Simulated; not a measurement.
Input (r2SCAN/def2-TZVP):

Input:
```yaml
crystal:
  periodic: [false, false, false]
  atoms:
    - {symbol: Pt, position_ang: [-0.00000000, -0.00000000, -0.11970532]}
    - {symbol: C, position_ang: [0.00000000, 0.00000000, 1.55616920]}
basis:
  gaussian:
    orbitals: def2-TZVP
hamiltonian:
  xc: {name: r2SCAN}
relax: {f_tol: 0.003, max_steps: 100}
```

Output:

```
Functional definition: r2SCAN
integrals: 0.02 GiB planned
576 factors; their error is unknown
mean field: 0.16 GiB planned
mean field evaluation 1: about -4278.1806 eV, gradient 4.6e1 eV
mean field evaluation 2: about -4237.5274 eV, gradient 1.3e2 eV
mean field evaluation 4: about -4282.3021 eV, gradient 8.7e0 eV
mean field evaluation 8: about -4282.4628 eV, gradient 8.4e-3 eV
mean field evaluation 16: about -4282.4564 eV, gradient 5.5e-5 eV
mean field -4282.45642714 eV, -157.3773709443 hartree, gradient 5.2e-6 eV, S^2 0.000000; 0 other end points of the search recorded, 0 dependent functions left out
the calculation of the forces begins
reference -4282.45643648 eV, -157.3773712873 hartree; 12, 12 occupied and 59, 59 virtual orbitals, 576 factors
relax step   1: F+E_penalty+E_count = -4282.45642714 eV  Δ(F+E_penalty+E_count) = +0.000e0 eV  max|allowed force component| = 1.628e-1 eV/Å  Δτ_max = 0.0000 Å  (29 SCF iters, accepted)
these checks for a lower state are left out or cut short: starts, cluster_reference, orbital_swaps, neighbouring_geometries, increment
integrals: 0.02 GiB planned
576 factors; their error is unknown
mean field: 0.16 GiB planned
mean field -4282.45667888 eV, -157.3773801953 hartree, gradient 1.5e-5 eV, S^2 0.000000; 0 other end points of the search recorded, 0 dependent functions left out
the calculation of the forces begins
reference -4282.45668821 eV, -157.3773805383 hartree; 12, 12 occupied and 59, 59 virtual orbitals, 576 factors
relax step   2: F+E_penalty+E_count = -4282.45667888 eV  Δ(F+E_penalty+E_count) = -2.517e-4 eV  max|allowed force component| = 4.464e-2 eV/Å  Δτ_max = 0.0012 Å  (33 SCF iters, accepted)
these checks for a lower state are left out or cut short: starts, cluster_reference, orbital_swaps, neighbouring_geometries, increment
integrals: 0.02 GiB planned
576 factors; their error is unknown
mean field: 0.16 GiB planned
mean field evaluation 32: about -4282.4567 eV, gradient 1.5e-5 eV
mean field -4282.45669914 eV, -157.3773809401 hartree, gradient 1.5e-5 eV, S^2 0.000000; 0 other end points of the search recorded, 0 dependent functions left out
the calculation of the forces begins
reference -4282.45670848 eV, -157.3773812831 hartree; 12, 12 occupied and 59, 59 virtual orbitals, 576 factors
relax step   3: F+E_penalty+E_count = -4282.45669914 eV  Δ(F+E_penalty+E_count) = -2.027e-5 eV  max|allowed force component| = 2.175e-4 eV/Å  Δτ_max = 0.0005 Å  (33 SCF iters, accepted)
integrals: 0.02 GiB planned
576 factors; their error is unknown
mean field: 0.16 GiB planned
mean field -4282.45669914 eV, -157.3773809401 hartree, gradient 1.5e-5 eV, S^2 0.000000; 1 other end points of the search recorded, 0 dependent functions left out
the calculation of the forces begins
reference -4282.45670848 eV, -157.3773812831 hartree; 12, 12 occupied and 59, 59 virtual orbitals, 576 factors
Total energy: -4282.45670848 eV, -157.3773812831 hartree
Atom 0 at    -0.000000     0.000000    -0.118037 Å, force     0.000000    -0.000000    -0.000217 eV/Å
Atom 1 at     0.000000    -0.000000     1.554501 Å, force    -0.000000     0.000000     0.000217 eV/Å
Dipole moment:    -0.000000    -0.000000    -0.240766 e Å
```
